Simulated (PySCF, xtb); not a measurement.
C3H9FSi, SMILES C([Si@H](C)F)C. Other conformers were not sampled.

Harmonic wavenumbers (cm⁻¹) from GFN2-xTB (xtb) at its own minimum, in rising order: 49, 100, 137, 186, 198, 257, 298, 619, 643, 669, 733, 763, 801, 834, 845, 982, 1024, 1079, 1237, 1295, 1377, 1420, 1477, 1481, 1484, 1512, 1515, 2283, 2963, 2980, 3019, 3029, 3031, 3038, 3043, 3050.

Task: What does PySCF with B3LYP-D3(BJ)/def2-SVP give at its own minimum? (Estimate from the structure and the level; the computed values follow.)

Result: 62, 146, 150, 190, 233, 278, 320, 610, 631, 708, 764, 776, 831, 891, 918, 980, 984, 1038, 1246, 1265, 1275, 1399, 1429, 1431, 1437, 1476, 1482, 2219, 3023, 3026, 3030, 3070, 3101, 3102, 3119, 3126. Paired by order, the mean absolute difference is 38 cm⁻¹ and the zero-point energies are 70.7 and 71.1 kcal/mol.
